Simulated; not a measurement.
Saddle point of CH₇BClN, closed shell (BH₂Cl ([BH2][Cl]) + CH₅N ([CH3][NH2]) → CH₆BN ([BH2][NH][CH3]) + HCl; bonds formed: Cl2–H5; dative contacts that become bonds: B1–N6; bonds broken: B1–Cl2, H5–N6), PBE0-D4/def2-TZVP structure:

B1  (-1.137, -0.646, 0.114)
Cl2  (0.660, -2.408, 0.567)
H3  (-1.325, -0.880, -1.037)
H4  (-1.897, -0.933, 0.981)
H5  (0.596, -0.880, 0.651)
N6  (-0.026, 0.268, 0.455)
C7  (0.670, 1.043, -0.568)
H8  (-0.099, 0.744, 1.345)
H9  (0.072, 1.892, -0.904)
H10  (1.624, 1.407, -0.185)
H11  (0.864, 0.394, -1.421)
(Å)

Energies are electronic, without zero-point energy. Barriers and step energies count from the start structure reached by relaxing down the imaginary mode; all methods use the PBE0-D4 structures, on which another method's saddle can fall below an end. Program: an electronic-structure code. Basis: def2-TZVPP, with def2-QZVPP for the basis limit. Cores are frozen in the correlated methods. B3LYP uses VWN-RPA correlation. Extrapolation: Hartree–Fock as exp(−7.88 √X), correlation as X^−2.97.

```
      method  barrier (kcal/mol)  step energy (kcal/mol)
       SPW92               28.99                   20.63
      PBE-D4               29.00                   16.08
     BLYP-D4               27.42                   11.72
   r2SCAN-D4               30.30                   17.03
      B97M-V               33.49                   15.89
     PBE0-D4               32.23                   18.00
    B3LYP-D4                   ?                   13.57
  r2SCAN0-D4               32.72                   18.39
    BHLYP-D4                   ?                   15.35
CAM-B3LYP-D4               32.05                   14.69
     wB97X-V               33.92                   17.13
     wB97M-V               33.40                   16.51
      B2PLYP               31.77                   14.32
    PBE-QIDH               34.52                   19.10
  RPA on PBE                   ?                   14.93
          HF               36.05                   12.42
         MP2               34.01                   17.58
        CCSD               35.36                   15.88
     CCSD(T)               34.41                   16.20
```

Problem. Fill in the withheld barriers. (To be estimated.)

Solution. By the calculation: RPA on PBE 33.87; BHLYP-D4 33.53; B3LYP-D4 30.19 kcal/mol. Each is the energy of the saddle less that of the start structure, by the same method.

For comparison, the barrier by CCSD(T) at an estimated basis limit (MP2 extrapolated from triple and quadruple zeta, plus CCSD(T) − MP2 in triple zeta) is 33.97 kcal/mol.

The T1 diagnostic stays at or below 0.012.

The step is the kind of exchange with an N–H group that builds nitride films in atomic layer and chemical vapour deposition.

Labels in which every atom is bracketed show which atoms are joined, not bond orders.

For scale, one of the runs: CCSD(T)/def2-TZVPP, 233 basis functions, launched by `dft run in.yaml --threads 4 --pin off --events-out ev --progress --plain --max-ram 9574MiB`. Hardware: 4 CPU threads of an Arm Neoverse V1, shared host. Wall time 92 s; peak host memory 4.2 GiB.
